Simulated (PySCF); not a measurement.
**Steps of a relaxation of [La(NC)2]+**

[La(NC)2]+ (singlet). PySCF 2.14.0, RKS PBE0, La def2-SVP with ECP46, N def2-SVP, C def2-SVP; non-relativistic Hamiltonian with scalar-relativistic core potentials where named; density fitting; no spin-orbit coupling. Origin of the start: template. Columns: position (Å) and force (eV/Å). Energies are counted from the last step; some of the 13 steps are shown. Forces carry noise of the integration grid, about 0.01 to 0.03 eV/Å.

Run from Python with OMP_NUM_THREADS=2. Where DIIS fails, smearing, a level shift and second-order steps follow.
It took 37 s on 2 threads of Arm Neoverse V1, on a shared host, from the converged density of the start.

```xyz
5
step 0  E = 0.591 eV
La    0.0000    0.0000   -0.3317     0.00    0.00    1.54
N     2.2240    0.0000    0.6636    -3.43    0.00   -1.36
C     3.3011    0.0000    1.1456     1.34    0.00    0.59
N    -2.2240    0.0000    0.6636     3.43    0.00   -1.36
C    -3.3011    0.0000    1.1456    -1.34    0.00    0.59
```

```xyz
5
step 4  E = 0.017 eV
La    0.0000    0.0000   -0.5215     0.00    0.00    0.15
N     1.9147    0.0000    0.6803    -0.33    0.00   -0.15
C     2.9785    0.0000    1.2238     0.09    0.00    0.07
N    -1.9147    0.0000    0.6803     0.33    0.00   -0.15
C    -2.9785    0.0000    1.2238    -0.09    0.00    0.07
```

```xyz
5
step 8  E = 0.004 eV
La    0.0000    0.0000   -0.6227     0.00    0.00   -0.01
N     1.8310    0.0000    0.6682     0.23    0.00    0.09
C     2.8573    0.0000    1.2864    -0.19    0.00   -0.09
N    -1.8310    0.0000    0.6682    -0.23    0.00    0.09
C    -2.8573    0.0000    1.2864     0.19    0.00   -0.09
```

Problem. Where does the relaxation end?

Solution. It converges at step 12 in C2v:
```xyz
5
step 12  E = 0
La    0.0000    0.0000   -0.6531
N     1.8375    0.0000    0.6327
C     2.8042    0.0000    1.3372
N    -1.8375    0.0000    0.6327
C    -2.8042    0.0000    1.3372
```

Problem. How did the contacts change?

Solution. 
```csv
contact,start (Å),end (Å)
La1–N2 (NC),2.437,2.243
La1–N4 (NC),2.437,2.243
```
